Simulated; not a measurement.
## Two structures, one formula

Two relaxed structures of CH3OSi2 (charge -1), singlet (PBE0-D4/def2-TZVPD; forces vanish, vibrations not checked).

A:

```
7
angstrom
O -0.3364 1.9467 -1.6119
C -0.4084 0.8068 -1.1704
Si 0.2547 0.0848 0.4321
Si -0.1336 -2.0512 0.7880
H -0.9464 0.0346 -1.7846
H 0.9632 1.1578 1.2120
H 0.6070 -1.9796 2.1347
```

B:

O1  (-0.898, 1.630, -1.495)
C2  (-0.220, 0.405, -1.164)
Si3  (0.834, 0.209, 0.357)
Si4  (-1.197, -0.577, 0.320)
H5  (-0.003, -0.097, -2.105)
H6  (1.794, 1.258, 0.876)
H7  (-1.075, 2.046, -0.643)
(Å)

Basis: def2-TZVPPD; cores frozen in the correlated methods. B3LYP uses VWN-RPA correlation.

Question: Which structure is lower at CCSD(T), and by how much? (Judge from chemistry; the value comes from the calculation.)

Answer: The calculation gives: A, by 96.7 kJ/mol (electronic energy, against the other). By their contacts, A is CH₃OSi₂ ([O][CH][SiH][SiH]), total charge -1 and B is CH₃OSi₂ ([OH][CH]1[Si][SiH]1), total charge -1.

All methods give the same order:

| method | E(B) − E(A) (kJ/mol) |
| --- | --- |
| PBE-D4 | 98.6 |
| r2SCAN-D4 | 105.3 |
| PBE0-D4 | 96.7 |
| B3LYP-D4 | 119.4 |
| wB97M-V | 99.5 |
| HF | 152.2 |
| MP2 | 82.6 |
| CCSD | 103.7 |
| CCSD(T) | 96.7 |

T1 diagnostic: at most 0.023. The restricted Hartree–Fock reference is unstable towards an unrestricted one at one or more of these structures.

Labels in which every atom is bracketed show which atoms are joined, not bond orders.

For scale, one of the runs: CCSD(T)/def2-TZVPPD, 224 basis functions, launched by `dft run in.yaml --threads 2 --pin off --events-out ev --progress --plain --max-ram 4352MiB`. The run took 46 s on 2 CPU threads of an Intel Xeon 6975P-C (shared host), with 3.7 GiB of host memory at its peak.
